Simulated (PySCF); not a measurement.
C2H10Al2O6, neutral, multiplicity 1. Atoms are numbered in the order given.

```xyz
20

Al    -0.0028    -0.0070     1.4026
Al     0.0028     0.0070    -1.4026
O     -0.5135     1.0880     0.0075
C     -0.6037     2.5096     0.0223
H     -0.0875     2.8998     0.9123
H     -1.6594     2.8223     0.0392
H     -0.1190     2.9160    -0.8788
O      1.2643     0.8028     2.2233
H      1.3738     0.7329     3.1753
O     -1.1902    -0.7711     2.3717
H     -1.9876    -1.1944     2.0446
O      0.5135    -1.0880    -0.0075
C      0.6037    -2.5096    -0.0223
H      0.0875    -2.8998    -0.9123
H      0.1190    -2.9160     0.8788
H      1.6594    -2.8223    -0.0392
O      1.1902     0.7711    -2.3717
H      1.9876     1.1944    -2.0446
O     -1.2643    -0.8028    -2.2233
H     -1.3738    -0.7329    -3.1753
```
Charge 0, spin multiplicity 1.

Coordinates come from a B3LYP-D3(BJ)/def2-SVP optimisation. The isomer is the one that the SMILES or the coordinates give; other isomers of the formula were not compared. Other conformers were not sampled.

These are PySCF 2.14.0 with TDDFT-B3LYP/def2-SVP values and carry that method's errors.

Vertical excitations. The molecule is in vacuum. State labels are in the subgroup Ci.

```tsv
state	symmetry	energy (eV)	λ (nm)	f	main pairs
S1	Ag	6.89	180	0.000	HOMO→LUMO 94 %
S2	Au	6.94	179	0.001	HOMO−1→LUMO 92 %
S3	Ag	7.29	170	0.000	HOMO−2→LUMO 94 %
S4	Au	7.37	168	0.046	HOMO−3→LUMO 95 %
S5	Au	7.59	163	0.189	HOMO−4→LUMO 92 %
S6	Ag	7.70	161	0.000	HOMO−5→LUMO 53 %, HOMO−7→LUMO 37 %
S7	Ag	7.75	160	0.000	HOMO−7→LUMO 49 %, HOMO−5→LUMO 35 %, HOMO−8→LUMO 10 %
S8	Au	7.78	159	0.079	HOMO−6→LUMO 93 %
S9	Ag	7.87	158	0.000	HOMO−8→LUMO 80 %
S10	Au	8.07	154	0.001	HOMO→LUMO+1 89 %
T1	Ag	6.63	187	0	HOMO→LUMO 84 %
T2	Au	6.66	186	0	HOMO−1→LUMO 82 %, HOMO→LUMO+1 12 %
T3	Ag	6.96	178	0	HOMO−2→LUMO 81 %
T4	Au	7.08	175	0	HOMO−3→LUMO 55 %, HOMO−4→LUMO 24 %, HOMO−2→LUMO+1 9 %
```
Triplets are in the Tamm–Dancoff approximation, which puts them higher than full response would, so one can lie above its singlet here.
